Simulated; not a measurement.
Reaction (ligand exchange at a B–C bond): `BC(C)(C)Cl` + `O[CH2][GeH3]` → `BO[CH2][GeH3]` + `CC(C)Cl`

Program: an electronic-structure code. Geometries: PBE0-D4/def2-TZVP. ΔE: electronic, gas phase. CBS: MP2 limit from def2 TZ/QZ plus the TZ coupled-cluster correction, frozen cores. Functionals use def2-TZVPP. B3LYP here is the variant with VWN-RPA as its local correlation; programs differ in this. For Ge outer-core shells are correlated without core-valence functions, which leaves a few kJ/mol of doubt a bond. Scalar relativity is left out up to krypton. One conformer a species, not always the lowest. Close contacts that the SMILES don't draw, and that count in the energies: Cl···B 2.09 Å in `BC(C)(C)Cl`.

`BC(C)(C)Cl`:

Z-matrix (Å, degrees):
```
B
Cl 1 2.092
C 1 1.561 2 60.9
H 1 1.195 2 107.5 3 -113.9
H 1 1.195 2 107.5 3 113.9
C 3 1.500 1 120.5 2 102.3
C 3 1.500 1 120.5 2 -102.3
H 6 1.089 3 111.7 1 -28.9
H 6 1.095 3 107.5 1 89.3
H 6 1.093 3 112.3 1 -152.3
H 7 1.089 3 111.7 1 28.9
H 7 1.095 3 107.5 1 -89.3
H 7 1.093 3 112.3 1 152.3
```

`O[CH2][GeH3]`:

```xyz
9

O    -0.566   -1.500    0.496
C     0.441   -0.510    0.400
Ge   -0.302    1.020   -0.589
H    -0.214   -2.253    0.977
H     1.327   -0.875   -0.135
H     0.769   -0.161    1.388
H    -0.719    0.582   -2.000
H     0.782    2.109   -0.694
H    -1.519    1.588    0.157
```

`BO[CH2][GeH3]`:

```xyz
11

B    -1.778    0.673    0.919
O    -0.511    0.260    1.060
C     0.499    0.575    0.114
Ge    1.124   -1.066   -0.787
H    -2.092    1.349   -0.026
H    -2.551    0.336    1.768
H     0.127    1.291   -0.626
H     1.334    1.035    0.648
H     1.669   -2.055    0.253
H     2.236   -0.695   -1.784
H    -0.056   -1.702   -1.539
```

`CC(C)Cl`:

Z-matrix (Å, degrees):
```
C
C 1 1.511
H 1 1.090 2 111.3
H 1 1.092 2 110.6 3 120.7
H 1 1.094 2 109.5 3 -120.0
C 2 1.511 1 113.3 3 -179.5
Cl 2 1.804 1 109.2 3 -57.5
H 2 1.091 1 110.2 3 56.5
H 6 1.092 2 110.6 1 58.8
H 6 1.094 2 109.5 1 -60.5
H 6 1.090 2 111.3 1 179.5
```

```tsv
level	ΔE (kJ/mol)
B3LYP-D4	-140.1
ωB97M-V	-132.9
B3LYP	-144.6
MP2/def2-TZVPP	-133.0
```

(1) What does CCSD(T)/CBS give? (Best estimate.)

Largest T1 diagnostic among the species: 0.013.

Answers

(1) The program gave: -135.0 kJ/mol. The listed levels differ from it by -5.1, 2.1, -9.6, 2.0 kJ/mol.

In def2-TZVPP, CCSD(T) changes the Hartree–Fock value by +28.1 kJ/mol (the triples alone add +5.0 kJ/mol) and MP2 changes it by +31.3 kJ/mol. From PBE to PBE0 (25 % exact exchange), in def2-TZVPP and without D4, ΔE moves by −3.5 kJ/mol. The D4 term adds +4.6 kJ/mol with B3LYP and +2.3 kJ/mol with PBE0; it sums over pairs of atoms, weighted by their polarisabilities, and B3LYP, whose exchange is more repulsive, gets the larger term.

CCSD(T)/CBS has its own doubt, a few kJ/mol and more with outer-core shells, so smaller differences from it don't rank the levels.

Wall-clock times of runs on species here (9 to 13 atoms): PBE0-D4/def2-TZVPP single point (4 runs), 1.2 to 4.1 s each on 2 to 4 threads; B3LYP-D4/def2-TZVPP single point (4 runs), 1.8 to 6.5 s each on 2 to 4 threads; B97M-V/def2-TZVPP single point (2 runs), 3.7 to 14 s each on 2 threads; PBE0-D4/def2-TZVP relaxation (4 runs), 8 to 31 s each on 2 to 4 threads; PBE0-D4/def2-TZVP vibrational analysis (2 runs), 52 s to 3.4 min each on 2 threads; CCSD(T)/def2-TZVPP single point (4 runs), 31 s to 6.8 min each on 2 to 4 threads. They ran on AMD EPYC 9R45 or Arm Neoverse V1. The hosts were shared, and the program was a development build.
